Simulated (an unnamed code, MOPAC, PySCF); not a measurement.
System: C₄H₈O, net charge 0, singlet state. SMILES: CC(C=O)C
Structure (B3LYP-D3(BJ)/def2-TZVP (unnamed code) minimum search):
```
C
H 1 1.0995
C 1 1.5109 2 104.88
O 3 1.2031 1 125.47 2 120.13
H 3 1.1127 4 120.29 1 -179.51
C 1 1.5223 2 109.68 3 121.10
H 6 1.0896 1 111.26 2 -60.31
H 6 1.0910 7 108.64 1 -121.80
H 6 1.0910 7 107.43 8 -116.98
C 1 1.5357 2 107.29 3 -115.92
H 10 1.0904 1 110.34 2 -59.88
H 10 1.0919 11 107.93 1 -122.28
H 10 1.0920 11 108.02 12 -116.69
```
Charge 0, spin multiplicity 1.

Quantity: enthalpy of formation at 298 K, in kcal/mol. Terms: dispersion terms only where a functional's name holds one; non-relativistic; open shells spin-unrestricted; 6-31G* and kin with 6d, 5d where marked; spin-orbit terms left out; 6-311+G** with 5d; valence correlation only. CBS(X,Y): correlation extrapolated as X^-3; Hartree-Fock from the larger set. [CCSD(T)-MP2]/basis is that difference in the basis named. First-principles rows: single points at B3LYP-D3(BJ) geometries (unnamed code), with unscaled harmonic terms from B3LYP/6-31G* (unnamed code) at its own minima, enthalpies of formation by atomisation with measured atoms. Semi-empirical rows: MOPAC heats of formation at their own minima for 298 K.

Measured values: CRC Handbook, as tabulated in the package chemicals; they hold spin-orbit and core effects, anharmonicity and other conformers. 

Value to compare with, the measured value: -51.6 kcal/mol.

```json
[
 {"level": "PM6", "program": "MOPAC", "enthalpy of formation at 298 K (kcal/mol)": "-47.6", "error": "4.0"},
 {"level": "PBE/6-311+G**", "program": "unnamed code", "enthalpy of formation at 298 K (kcal/mol)": "-68.3", "error": "-16.7"},
 {"level": "B3LYP/6-31G*", "program": "unnamed code", "enthalpy of formation at 298 K (kcal/mol)": "-44.6", "error": "7.0"},
 {"level": "PBE0/6-31G*", "program": "unnamed code", "enthalpy of formation at 298 K (kcal/mol)": "-56.1", "error": "-4.5"},
 {"level": "PBE0/6-311+G**", "program": "unnamed code", "enthalpy of formation at 298 K (kcal/mol)": "-47.2", "error": "4.4"},
 {"level": "M06-2X/6-311+G**", "program": "PySCF", "enthalpy of formation at 298 K (kcal/mol)": "-41.4", "error": "10.2"},
 {"level": "MP2/3-21G", "program": "unnamed code", "enthalpy of formation at 298 K (kcal/mol)": "117.0", "error": "168.6"},
 {"level": "B3LYP/def2-TZVPD", "program": "unnamed code", "enthalpy of formation at 298 K (kcal/mol)": "-40.3", "error": "11.3"},
 {"level": "PBE0/def2-TZVPD", "program": "unnamed code", "enthalpy of formation at 298 K (kcal/mol)": "-51.5", "error": "0.1"},
 {"level": "wB97M-V/def2-TZVPD", "program": "unnamed code", "enthalpy of formation at 298 K (kcal/mol)": "-50.7", "error": "0.9"},
 {"level": "RI-MP2/CBS(cc-pVTZ,cc-pVQZ)+[CCSD(T)-MP2]/cc-pVTZ", "program": "unnamed code", "enthalpy of formation at 298 K (kcal/mol)": "-49.3", "error": "2.3"}
]
```

Among the 7 habitual levels, MP2/3-21G lies farthest from the measured value (168.6 kcal/mol); 5 of 7 lie above it, and their mean absolute error is 30.8 kcal/mol, the median 7.0. One case shows no general order.

The levels are drawn from those run, B3LYP/6-31G* more often than the rest, none by its result; left out are runs that failed, that the program found above a lower state of the same kind, or whose <S^2> lies over 0.5 above the pure value.
